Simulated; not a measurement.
Total energies of trans-Co(H2O)2(acac)2 (C10H18CoO6) from the program at LC-ωPBE/def2-TZVP, gas phase (1 Eh = 27.2114 eV = 2625.5 kJ/mol). The reference geometry is relaxed at r2SCAN-D4/def2-SVP.

```xyz
35

Co    0.000    0.000    0.001
O    -0.677    0.469   -2.048
H    -0.409   -0.399   -2.391
H     0.095    1.029   -2.230
O     0.677   -0.469    2.049
H    -0.095   -1.029    2.231
H     0.409    0.399    2.392
O     1.689    0.953   -0.517
C     2.829    0.402   -0.646
C     4.014    1.336   -0.639
C     3.040   -0.984   -0.809
C     2.004   -1.937   -0.903
C     2.348   -3.384   -1.155
O     0.763   -1.672   -0.807
H     4.970    0.823   -0.810
H     3.870    2.114   -1.406
H     4.050    1.859    0.332
H     4.068   -1.335   -0.917
H     3.424   -3.553   -1.296
H     1.799   -3.741   -2.040
H     1.994   -3.988   -0.303
O    -1.690   -0.953    0.515
C    -2.830   -0.401    0.641
C    -4.015   -1.335    0.628
C    -3.040    0.984    0.807
C    -2.003    1.936    0.906
C    -2.347    3.382    1.164
O    -0.762    1.670    0.811
H    -4.971   -0.821    0.801
H    -4.051   -1.852   -0.345
H    -3.873   -2.116    1.392
H    -4.069    1.336    0.915
H    -3.424    3.554    1.295
H    -1.981    3.992    0.322
H    -1.807    3.731    2.059
```

```json
{"state": "charge 0 quartet", "geometry": "reference", "energy (Eh)": "-2225.77294"}
{"state": "charge 1 quintet", "geometry": "reference", "energy (Eh)": "-2225.48535"}
{"state": "charge -1 triplet", "geometry": "reference", "energy (Eh)": "-2225.76157"}
{"state": "charge 0 doublet", "geometry": "relaxed at r2SCAN-D4/def2-SVP", "energy (Eh)": "-2225.76378"}
{"state": "free Co atom (quartet)", "geometry": "–", "energy (Eh)": "-1382.51677"}
{"state": "free O atom (triplet)", "geometry": "–", "energy (Eh)": "-75.04943"}
{"state": "free H atom (doublet)", "geometry": "–", "energy (Eh)": "-0.50601"}
{"state": "free C atom (triplet)", "geometry": "–", "energy (Eh)": "-37.82224"}
```

LC-ωPBE has ω = 0.4 bohr⁻¹. Single mean-field runs in def2-TZVP are fitted with def2-universal-jkfit.

Other spin states of the ions weren't run at this level and may lie lower.

(1) Work out the vertical ionisation energy to the quintet.

(2) Work out the vertical electron affinity, to the triplet.

(3) Give the fundamental gap IE − EA, the Mulliken electronegativity (IE + EA)/2 and the hardness (IE − EA)/2.

(4) Which of the charge 0 states is lowest, and how far above it are the others?

(5) What is the binding energy per atom against free atoms?

(1) E(charge 1 quintet) − E(charge 0 quartet) = -2225.48535 − (-2225.77294) = 0.28759 Eh = 7.83 eV. For comparison, −ε of the highest occupied level of the spin that leaves is 8.65 eV at this level, 0.82 eV more.

(2) E(charge 0 quartet) − E(charge -1 triplet) = -2225.77294 − (-2225.76157) = -0.01137 Eh = -0.31 eV; negative, so the extra electron isn't bound. The basis lacks diffuse functions, which makes affinities too small.

(3) From the values in Eh: IE − EA = 0.28759 − (-0.01137) = 0.29896 Eh = 8.14 eV; (IE + EA)/2 = 3.76 eV; (IE − EA)/2 = 4.07 eV.

(4) The quartet. doublet: -2225.76378 − (-2225.77294) = 0.00916 Eh = 24.0 kJ/mol.

(5) Atoms: 1 × (-1382.51677) + 6 × (-75.04943) + 18 × (-0.50601) + 10 × (-37.82224) = -2220.14393 Eh. Binding: -2220.14393 − (-2225.77294) = 5.62901 Eh = 153.17 eV, or 4.38 eV for each of 35 atoms (no zero-point energy, no counterpoise term).

At LC-ωPBE/def2-TZVP the charge -1 triplet is spin-contaminated (final ⟨S²⟩ up to 2.21, 2.00 for a pure state). At LC-ωPBE/def2-TZVP the highest occupied level of the quartet has α spin (-8.55 eV), and emptying it gives a triplet, which wasn't run; the ionisation energy to the quintet shown is then probably not the lowest one.

Timing: 4 timed runs behind this (LC-wPBE/def2-TZVP single point; inputs of 35 atoms) took 11 to 18 s of wall time each, on one NVIDIA H100 GPU, with 2 threads of AMD EPYC 7R13. Launch command: `dft run in.yaml --threads 2 --pin off --events-out ev --progress --plain --max-ram 22528MiB --backend cuda --devices 0, --max-vram 18GiB`. The hosts and some GPUs were shared, and the program was a development build.
